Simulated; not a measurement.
Start from `C=C(C)[SiH2]F` and change one atom or group to get `C=[C](C)[GeH2][F]`.

PBE0-D4/def2-TZVP geometries, multiplicity 1. Each molecule was computed in one conformer, which needn't be the lowest.

Scalar relativity is left out up to krypton.

| property | `C=C(C)[SiH2]F` |
| --- | --- |
| LUMO energy (B3LYP/def2-TZVPP) / eV | -0.59 |
| LUMO energy (ωB97M-V/def2-TZVPP) / eV | 1.73 |
| HOMO energy (B3LYP/def2-TZVPP) / eV | -7.54 |
| LUMO energy (PBE/def2-TZVPP) / eV | -1.37 |
| HOMO–LUMO gap (PBE/def2-TZVPP) / eV | 5.27 |
| LUMO energy (PBE0/def2-TZVPP) / eV | -0.37 |

(1) Give the same properties after the change, and the shifts. (Estimate.)

Answers

(1) The calculation gave: 
| property | `C=[C](C)[GeH2][F]` | shift |
| --- | --- | --- |
| LUMO energy (B3LYP/def2-TZVPP) / eV | -0.51 | 0.08 |
| LUMO energy (ωB97M-V/def2-TZVPP) / eV | 1.81 | 0.08 |
| HOMO energy (B3LYP/def2-TZVPP) / eV | -7.56 | -0.02 |
| LUMO energy (PBE/def2-TZVPP) / eV | -1.27 | 0.10 |
| HOMO–LUMO gap (PBE/def2-TZVPP) / eV | 5.38 | 0.11 |
| LUMO energy (PBE0/def2-TZVPP) / eV | -0.28 | 0.09 |

B3LYP here is the variant with VWN-RPA as its local correlation; programs differ in this.

Positive LUMOs are unbound, so they and the gaps depend on the basis.

Wall-clock times of runs on species here (12 atoms): PBE0-D4/def2-TZVPP single point (2 runs), 2.2 to 3.7 s each; wB97M-V/def2-TZVPP single point (2 runs), 9 to 14 s each; PBE0-D4/def2-TZVP relaxation (2 runs), 22 to 28 s each. They ran on 4 threads of Arm Neoverse V1 or Arm Neoverse V2. The hosts were shared, so the times are rough. The program was a development build.
